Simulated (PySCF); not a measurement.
PySCF job for 3,4-difluoro-2H-oxete (C3H2F2O), SMILES FC1=C(F)OC1, B3LYP-D3(BJ)/def2-SVP. Coordinates come from a B3LYP-D3(BJ)/def2-SVP optimisation.

```python
import numpy as np
from pyscf import gto, scf, dft, df
from pyscf.hessian import thermo

mol = gto.M(
    atom='''
    F     0.99120274    1.74234866   -0.00000000
    C     0.15746503    0.71547654    0.00000000
    C     0.21504943   -0.62127501    0.00000000
    F     1.08135145   -1.59384656   -0.00000000
    O    -1.13110695   -0.88752583    0.00000000
    C    -1.34515916    0.57441604    0.00000000
    H    -1.88413191    0.87599113    0.91011620
    H    -1.88413191    0.87599112   -0.91011621
    ''',
    basis='def2-SVP',
    charge=0,
    spin=0,
    max_memory=1600,
    verbose=3,
)
mf = dft.RKS(mol, xc='b3lyp').density_fit(auxbasis='def2-universal-jkfit')
mf.disp = 'd3bj'
mf.grids.level = 3
mf.conv_tol = 1e-11
mf.max_cycle = 100
mf.kernel()

# [left out here: the lines that compute and print the analytic Hessian (its translational invariance restored by hand, since the grid's response is missing), thermochemistry and intensities]
```

Log of the run:

```
converged SCF energy = -390.040150224776

WARN: DFTD3 does not support analytical Hessian, using finite difference


WARN: Mole.unit (angstrom) is changed to Bohr

Mode                                 0                   1                   2
Irrep
Freq [cm^-1]                      253.5225            282.6997            305.5144
Reduced mass [au]                   3.5302             14.3589              5.3620
Force const [Dyne/A]                0.1337              0.6761              0.2949
Char temp [K]                     364.7624            406.7419            439.5672
Normal mode                   x     y     z       x     y     z       x     y     z
       0   F                -0.00  0.00  0.05    0.09 -0.12  0.00   -0.00  0.00  0.09
       1   C                 0.00 -0.00 -0.18   -0.05  0.00 -0.00    0.00  0.00 -0.13
       2   C                 0.00 -0.00 -0.10   -0.05  0.02 -0.00    0.00 -0.00  0.02
       3   F                -0.00 -0.00  0.08    0.07  0.13 -0.00   -0.00 -0.00 -0.06
       4   O                 0.00  0.00 -0.03   -0.05 -0.02  0.00    0.00  0.00  0.14
       5   C                 0.00  0.00  0.08   -0.07 -0.01 -0.00    0.00 -0.00 -0.10
       6   H                 0.23 -0.06  0.23   -0.08 -0.02  0.00   -0.02  0.18 -0.17
       7   H                -0.23  0.06  0.23   -0.08 -0.02 -0.00    0.02 -0.18 -0.17
Mode                                 3                   4                   5
Irrep
Freq [cm^-1]                      489.7564            592.9556            718.6870
Reduced mass [au]                   6.4653              8.0089             11.3569
Force const [Dyne/A]                0.9137              1.6591              3.4561
Char temp [K]                     704.6505            853.1311           1034.0306
Normal mode                   x     y     z       x     y     z       x     y     z
       0   F                 0.09  0.03  0.00   -0.00 -0.00  0.01    0.04  0.09  0.00
       1   C                -0.02  0.09 -0.00    0.00 -0.00  0.09    0.09 -0.03 -0.00
       2   C                 0.02  0.08 -0.00   -0.00 -0.00 -0.24   -0.10 -0.04  0.00
       3   F                -0.11 -0.01  0.00    0.00  0.00  0.04   -0.04  0.08 -0.00
       4   O                 0.09 -0.05 -0.00   -0.00  0.00  0.08   -0.07 -0.11  0.00
       5   C                -0.08 -0.10  0.00    0.00  0.00 -0.01    0.09 -0.04 -0.00
       6   H                -0.12 -0.18 -0.00   -0.11  0.04 -0.10    0.10 -0.03  0.00
       7   H                -0.12 -0.18  0.00    0.11 -0.04 -0.10    0.10 -0.03 -0.00
Mode                                 6                   7                   8
Irrep
Freq [cm^-1]                      775.6083            904.3162           1003.9729
Reduced mass [au]                  11.3078              9.8308              1.4326
Force const [Dyne/A]                4.0079              4.7367              0.8508
Char temp [K]                    1115.9276           1301.1096           1444.4935
Normal mode                   x     y     z       x     y     z       x     y     z
       0   F                -0.08 -0.10  0.00   -0.02 -0.02  0.00   -0.00 -0.00  0.00
       1   C                -0.01 -0.03  0.00    0.05 -0.02 -0.00    0.00 -0.00 -0.09
       2   C                 0.00  0.04  0.00    0.03  0.02  0.00   -0.00 -0.00  0.01
       3   F                -0.09  0.08 -0.00   -0.02  0.04  0.00    0.00 -0.00  0.01
       4   O                 0.11 -0.03  0.00   -0.05  0.14 -0.00    0.00  0.00 -0.02
       5   C                 0.11  0.04 -0.00    0.04 -0.20  0.00    0.00  0.00  0.13
       6   H                 0.12  0.03  0.01    0.08 -0.09 -0.01   -0.55 -0.03 -0.18
       7   H                 0.12  0.03 -0.01    0.08 -0.09  0.01    0.55  0.03 -0.18
Mode                                 9                  10                  11
Irrep
Freq [cm^-1]                     1095.3726           1107.2837           1208.4088
Reduced mass [au]                   1.1387              2.9611              2.5157
Force const [Dyne/A]                0.8050              2.1390              2.1644
Char temp [K]                    1575.9973           1593.1347           1738.6312
Normal mode                   x     y     z       x     y     z       x     y     z
       0   F                -0.00  0.00 -0.00   -0.01  0.02  0.00   -0.01  0.01 -0.00
       1   C                 0.00 -0.00  0.02    0.10 -0.10 -0.00    0.10 -0.08 -0.00
       2   C                -0.00 -0.00 -0.01   -0.07 -0.09  0.00    0.09 -0.00  0.00
       3   F                -0.00  0.00  0.00   -0.01  0.03 -0.00   -0.04  0.04 -0.00
       4   O                 0.00  0.00 -0.06    0.08  0.07  0.00    0.01 -0.02  0.00
       5   C                -0.00  0.00  0.07   -0.06  0.06 -0.00   -0.15 -0.02  0.00
       6   H                 0.10  0.65 -0.07   -0.26 -0.27 -0.01    0.07  0.41 -0.01
       7   H                -0.10 -0.65 -0.07   -0.26 -0.27  0.01    0.07  0.41  0.01
Mode                                12                  13                  14
Irrep
Freq [cm^-1]                     1319.9079           1420.8565           1475.8121
Reduced mass [au]                   3.5651              6.9232              1.1862
Force const [Dyne/A]                3.6594              8.2349              1.5222
Char temp [K]                    1899.0537           2044.2961           2123.3650
Normal mode                   x     y     z       x     y     z       x     y     z
       0   F                -0.04 -0.04  0.00   -0.04 -0.04 -0.00    0.00  0.01  0.00
       1   C                 0.13  0.04  0.00    0.13  0.09 -0.00   -0.01 -0.03 -0.00
       2   C                 0.11  0.09  0.00   -0.16  0.09  0.00    0.06  0.00 -0.00
       3   F                -0.01 -0.00  0.00    0.05 -0.05 -0.00   -0.01  0.01 -0.00
       4   O                -0.10 -0.05  0.00    0.03 -0.01 -0.00   -0.02  0.00 -0.00
       5   C                 0.01  0.05 -0.00   -0.06 -0.03  0.00   -0.07  0.05  0.00
       6   H                -0.25 -0.21 -0.06    0.16  0.06  0.09    0.40 -0.32  0.39
       7   H                -0.25 -0.21  0.06    0.16  0.06 -0.09    0.40 -0.32 -0.39
Mode                                15                  16                  17
Irrep
Freq [cm^-1]                     1890.8738           3077.6311           3152.1768
Reduced mass [au]                  11.5101              1.0561              1.1151
Force const [Dyne/A]               24.2469              5.8938              6.5280
Char temp [K]                    2720.5463           4428.0259           4535.2806
Normal mode                   x     y     z       x     y     z       x     y     z
       0   F                 0.02  0.03 -0.00    0.00  0.00 -0.00    0.00  0.00  0.00
       1   C                -0.04 -0.19  0.00   -0.00 -0.00 -0.00   -0.00 -0.00 -0.00
       2   C                -0.04  0.20 -0.00   -0.00  0.00 -0.00   -0.00  0.00 -0.00
       3   F                 0.02 -0.03  0.00    0.00 -0.00 -0.00    0.00 -0.00 -0.00
       4   O                -0.00  0.00  0.00    0.00 -0.00 -0.00    0.00 -0.00  0.00
       5   C                 0.02  0.00 -0.00    0.06 -0.03  0.00    0.00 -0.00 -0.09
       6   H                -0.04 -0.03 -0.03   -0.32  0.18  0.58   -0.33  0.18  0.55
       7   H                -0.04 -0.03  0.03   -0.32  0.18 -0.58    0.33 -0.18  0.55
temperature 298.1500 [K]
pressure 101325.00 [Pa]
Rotational constants [GHz] 5.48477 3.69610 2.24080
Symmetry number 1
Zero-point energy (ZPE) 0.04801 [Eh]   126058.624 [J/mol]
                           tot       elec      trans        rot        vib
Entropy [J/mol/K]       303.556      0.000    165.146    110.298     28.112
Cv [J/mol/K]             70.516      0.000     12.472     12.472     45.573
Cp [J/mol/K]             78.831      0.000     20.786     12.472     45.573
Internal energy [J/mol]                      3718.434   3718.434 131579.019
Internal energy [Eh]   -389.98720  -390.04015
Enthalpy [J/mol]                             6197.391   3718.434 131579.019
Enthalpy [Eh]          -389.98626
Gibbs free energy [J/mol]                  -43040.961 -29166.866 123197.554
Gibbs free energy [Eh] -390.02073
static polarisability / bohr^3: [[34.242 -3.418  0.   ]
 [-3.415 37.791 -0.   ]
 [-0.    -0.    23.103]]
largest difference of analytic and finite-field dipole derivatives / e: 0.0003392279833446532
mode   freq/cm-1   IR/(km/mol)   Raman/(A^4/amu)   depolarisation
   1      253.52         5.918             0.334            0.750
   2      282.70         2.692             1.295            0.731
   3      305.51         2.495             0.989            0.750
   4      489.76         7.329             1.560            0.737
   5      592.96        10.668             6.616            0.750
   6      718.69         5.883             2.968            0.746
   7      775.61         9.047             8.179            0.113
   8      904.32        49.733             7.477            0.255
   9     1003.97         0.782             5.092            0.750
  10     1095.37         1.164             6.981            0.750
  11     1107.28        83.743             3.819            0.683
  12     1208.41        32.214             0.822            0.620
  13     1319.91       178.973             4.617            0.431
  14     1420.86       243.392             1.439            0.424
  15     1475.81        11.197            16.351            0.571
  16     1890.87        76.592            11.877            0.084
  17     3077.63        17.753           154.955            0.116
  18     3152.18         8.819            93.219            0.750
max |gradient| / (hartree/bohr): 0.00016649396494191091
APT charges: [-0.469   0.3528  0.9484 -0.5135 -0.6394  0.2996  0.0105  0.0105]
```

Self-consistency was reached.
